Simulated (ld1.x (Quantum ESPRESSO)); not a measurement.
# Which setting gave this result? (Cf (Z = 98), PAW)

Base potential:

ld1.x (Quantum ESPRESSO) 7.5 input, shortened:

```
&input
   title='Cf', zed=98., rel=1, dft='PZ', iswitch=3,
   config='[Rn] 5f10 6d1 7s1 7p0'
 /
 &inputp
   pseudotype=3, lpaw=.true., tm=.true., lloc=-2, rcloc=2.40,
   nlcc=.true., new_core_ps=.true., rcore=0.65,
   which_augfun='PSQ', rmatch_augfun_nc=.true.
 /
8
6S  1  0   2.00   0.00  1.65  1.80  0.0
7S  2  0   1.00   0.00  1.65  1.80  0.0
6P  2  1   6.00   0.00  2.20  2.25  0.0
7P  3  1   0.00   0.00  2.20  2.25  0.0
6D  3  2   1.00   0.00  2.05  2.85  0.0
6D  3  2   0.00   0.75  2.05  2.85  0.0
5F  4  3  10.00   0.00  1.00  1.15  0.0
5F  4  3   0.00   0.30  1.00  1.15  0.0
 &test
   configts(1)='5f10 6s2 6p6 6d1 7s1 7p0'
 /
```

Cutoffs, loose and tight: the cutoffs (Ry, on a coarse ladder) from which the occupation-weighted sum of valence levels, in a spherical-Bessel basis at the reference potential, stays within 10 and 1 mRy of its value at 400 Ry. They do not see the model core or the augmentation charge, which bear on the density cutoff. Test errors are all-electron minus pseudo excitation energies from the reference, over the configurations 5f10 6s2 6p6 6d0 7s2 7p0; 5f10 6s2 6p6 6d0 7s1 7p0; 5f10 6s2 6p6 6d0 7s0 7p0; 5f10 6s2 6p5 6d0 7s2 7p0; 5f10 6s1 6p6 6d0 7s2 7p0; 5f8 6s2 6p6 6d0 7s0 7p0; 5f9 6s2 6p6 6d0 7s0 7p0 (two spin-polarised tests are not counted in the largest error); variants that change the core or the reference have their own tests.

Only the scale of all radii but the core radius (base = 1) is moved (4 further runs of the sweep failed or gave no value and are left out):

```csv
scale of all radii but the core radius (base = 1),"cutoff, loose","cutoff, tight",bound ghosts,largest test error (meV)
0.89,200 Ry,300 Ry,none,-77
0.96,160 Ry,260 Ry,none,-77
1.09,140 Ry,200 Ry,none,+3.6 over the solved tests; test run stopped at test 3 of 9 (negative rho)
1.26,100 Ry,160 Ry,none,"-14 over the solved tests; test run stopped at test 5 of 9 (negative rho), 1 before it not solved"
1.39,80 Ry,120 Ry,none,test run stopped at test 1 of 9 (negative rho)
```

Problem. One more run gave cutoff, loose: 110 Ry; cutoff, tight: 180 Ry; bound ghosts: none; largest test error (meV): -73 over the solved tests; test run stopped at test 6 of 9 (negative rho). Which value of the scale of all radii but the core radius (base = 1) was used?

Solution. 1.17. The tight cutoff moves one way along this sweep, from 300 Ry at 0.89 to 120 Ry at 1.39, which places the run between 1.09 and 1.26.

Timing: 7 timed runs behind this took 1.3 to 3.5 s of wall time each (median 3 s), on one thread (processor not recorded).
